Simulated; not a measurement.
Reaction (formal exchange of groups at a B–N bond): `CB(N)O` + `COCCO` → `CB(O)CO` + `COCN`

Gas-phase electronic energies from the program, PBE0-D4/def2-TZVP geometries. CBS: MP2 limit from def2 TZ/QZ plus the TZ coupled-cluster correction, frozen cores. This one scheme is used for every species. Functionals use def2-TZVPP. B3LYP here is the variant with VWN-RPA as its local correlation; programs differ in this. Each species was taken in one conformer, which may not be the lowest.

```csv
level,ΔE (kJ/mol),difference from CCSD(T)/CBS
PBE-D4,136.7,-10.3
B3LYP-D4,143.4,-3.6
ωB97X-V,141.9,-5.1
ωB97M-V,143.9,-3.1
PBE,137.4,-9.6
r2SCAN,144.5,-2.5
PBE0,142.6,-4.4
B3LYP,144.5,-2.5
MP2/def2-TZVPP,149.7,2.7
SCS-MP2/def2-TZVPP,148.6,1.6
CCSD/def2-TZVPP,146.9,-0.1
CCSD(T)/def2-TZVPP,145.4,-1.6
HF/def2-QZVPP,153.8,6.8
MP2/def2-QZVPP,150.9,3.9
HF/CBS(def2),153.9,6.9
CCSD/CBS(def2),148.5,1.5
CCSD(T)/CBS,147.0,0
```

Largest T1 diagnostic among the species: 0.012.

From PBE to PBE0 (25 % exact exchange), in def2-TZVPP and without D4, ΔE moves by +5.2 kJ/mol. In def2-TZVPP, CCSD(T) changes the Hartree–Fock value by −7.8 kJ/mol (the triples alone add −1.4 kJ/mol) and MP2 changes it by −3.4 kJ/mol.

CCSD(T)/CBS has its own doubt, a few kJ/mol and more with outer-core shells, so smaller differences from it don't rank the levels.

Wall-clock times of runs on species here (10 to 13 atoms): PBE-D4/def2-TZVPP single point (4 runs), 2 to 3.6 s each on 2 to 4 threads; PBE0-D4/def2-TZVP vibrational analysis, 2.7 min on 2 threads. They ran on AMD EPYC 7R13 or Arm Neoverse V1 (where recorded). Some hosts were shared, and the program was a development build.
